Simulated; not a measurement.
Consider the ligand exchange at the Si–N bond: `BN[SiH2]C` + `PS` → `C[SiH2]SP` + `BN`.

Computed with an electronic-structure code on PBE0-D4/def2-TZVP structures; ΔE is electronic, products minus reactants. CCSD(T)/CBS adds triple-zeta CCSD(T) − MP2 to the extrapolated MP2 energy (def2 sets, frozen cores). This one scheme is used for every species. Functionals use def2-TZVPP. Each species was taken in one conformer, which may not be the lowest.

```
    species  r2SCAN0 energy (Eh)
`BN[SiH2]C`           -412.01495
       `PS`           -741.30986
`C[SiH2]SP`          -1071.32373
       `BN`            -82.00998
```

Problem. Work out ΔE.

Solution. ΔE = (-1071.32373) + (-82.00998) − (-412.01495) − (-741.30986) = -0.00890 Eh = -0.24 eV. CCSD(T)/CBS gives -0.22 eV.

Largest T1 diagnostic among the species: 0.012.

From BLYP to BHLYP (50 % exact exchange), in def2-TZVPP and without D4, ΔE moves by +0.04 eV. In def2-TZVPP, CCSD(T) changes the Hartree–Fock value by −0.11 eV (the triples alone add −0.03 eV) and MP2 changes it by −0.16 eV. Leaving LDA and LC-ωPBE aside and taking each functional with its dispersion term where it has one, the values, not all of them listed here, spread over 0.15 eV, from revPBE-D4 to CAM-B3LYP-D4.

Wall times of runs on species here (5 to 12 atoms): revPBE-D4/def2-TZVPP single point (4 runs), 0.55 to 4.3 s each; PBE0-D4/def2-TZVP vibrational analysis (4 runs), 9 s to 3.8 min each. They ran on 2 to 4 threads of Arm Neoverse V1 or Arm Neoverse V2 (where recorded). Some hosts were shared, so the times are rough. The program was a development build.
